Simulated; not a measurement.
The structure below was handed to an optimiser as a first guess. GeSe3, start arrangement: linear chain, atoms in the order Ge-Se-Se-Se.

```xyz
4

Ge     0.0000     0.0000    -3.6286
Se     0.0000     0.0000    -1.2095
Se     0.0000     0.0000     1.2095
Se     0.0000     0.0000     3.6286
```
Charge 0, spin multiplicity 1.

Problem. What does the optimisation end at, by PBE-D3(BJ)/def2-TZVP, restricted?

Solution. After 7 energy evaluations the energy has fallen by 22.3 kcal/mol and it ends as a complex of GeSe + Se2 (closest contact Se2···Se3 3.4 Å). Against the start: No longer counted as bonds: Se2–Se3 (2.42 → 3.42 Å). The end point (C∞v): not proven a minimum (small imaginary modes left: 33i cm⁻¹).

Final geometry:
```xyz
4

Ge     0.0000     0.0000    -3.8890
Se     0.0000     0.0000    -1.7182
Se     0.0000     0.0000     1.7013
Se     0.0000     0.0000     3.9059
```

Another start of this set ends 51.4 kcal/mol lower at this level ([Ge]1[Se][Se][Se]1; C2v). The multiplicity was held at 1; other spin states were not compared, and one may lie lower. Bonds are judged by distance (1.2 times the sum of covalent radii, 1.32 for bridging hydrogen, 1.5 where pieces are held stiffly; atoms across a flat four-ring of two O, N, S or halogen bridges, and doubly bridged s-block atoms, are not joined).
